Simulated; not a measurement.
Basis sets compared for nido-2-CB5H9 (Me for H, site c on C) (C₂H₁₁B₅). Charge 0, multiplicity 1. Geometry PBE-D4/def2-SVP. The program on 4 threads of Arm Neoverse V1 on a shared host; times are rough, and most runs start from earlier orbitals.

```xyz
18

B    -0.352    1.128   -0.610
B     0.060   -1.634   -0.828
B    -0.058   -0.122   -1.827
B     0.883   -0.162   -0.349
B    -0.183   -1.032    0.818
C    -0.292    0.490    0.776
C     0.015    1.323    2.000
H    -0.940    1.585    2.502
H     0.520    2.278    1.749
H     0.632    0.778    2.742
H    -0.260    2.295   -0.914
H     0.498   -2.710   -1.151
H     0.282    0.045   -2.972
H     2.083   -0.032   -0.296
H     0.057   -1.751    1.761
H    -1.182    0.526   -1.522
H    -0.757   -1.279   -1.845
H    -1.006   -1.725   -0.034
```

Another isomer (singlet) lies 0.32 eV lower at PBE0-D4/def2-TZVP; other spin states weren't run for this one.

Binding counts from free atoms (B doublet, C triplet, H doublet) in the same basis, without a counterpoise term.

| level | functions | energy (Eh) | HOMO (eV) | LUMO (eV) | binding per atom (eV) | wall time |
| --- | --- | --- | --- | --- | --- | --- |
| PBE-D4/def2-SVP | 153 | -206.6293 | -6.86 | -1.49 | 4.13 | 1.7 s |
| PBE0-D4/def2-SVP | 153 | -206.6886 | -7.97 | -0.62 | 4.11 | 2.2 s |

Question: Estimate the rows for PBE-D4/def2-TZVP (with forces), PBE0-D4/def2-TZVP.

Answer: 
| level | functions | energy (Eh) | HOMO (eV) | LUMO (eV) | binding per atom (eV) | wall time |
| --- | --- | --- | --- | --- | --- | --- |
| PBE-D4/def2-TZVP (with forces) | 283 | -206.8445 | -6.91 | -1.59 | 4.09 | 4.4 s |
| PBE0-D4/def2-TZVP | 283 | -206.8970 | -7.98 | -0.70 | 4.06 | 7 s |
